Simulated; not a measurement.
Bk+, configuration [Rn] 5f9 7s1 (the NIST ground configuration). Calculated with a radial shooting solver on a logarithmic mesh with Libxc functionals: scalar-relativistic Kohn-Sham, PBE, spin-unpolarised, spherical densities, finite nucleus; Fermi nuclear charge, rms radius 5.82 fm (estimated from 0.836 A^(1/3) + 0.57 fm).

Unscreened Slater integrals over Kohn-Sham orbitals (hartree).

F0(7s,7s): 0.24833
F0(7s,5f): 0.31363
G3(7s,5f): 0.019357
F0(7s,6p): 0.30467
G1(7s,6p): 0.031441
F0(7s,6s): 0.31194
G0(7s,6s): 0.011709
F0(5f,5f): 0.74514
F2(5f,5f): 0.36206
F4(5f,5f): 0.23403
F6(5f,5f): 0.17102
F0(5f,6p): 0.60026
F2(5f,6p): 0.26463
G2(5f,6p): 0.18004
G4(5f,6p): 0.13091
F0(5f,6s): 0.69937
G3(5f,6s): 0.22073
F0(6p,6p): 0.53595
F2(6p,6p): 0.29182
F0(6p,6s): 0.59106
G1(6p,6s): 0.36072
F0(6s,6s): 0.67601

Derived for the open shells (J is the average intra-shell exchange parameter used in DFT+U). 5f: F4/F2 = 0.646, F6/F2 = 0.472, J = (286 F2 + 195 F4 + 250 F6)/6435 = 0.02983 hartree.

The calculation behind this took 0.16 s on one thread (processor not recorded).
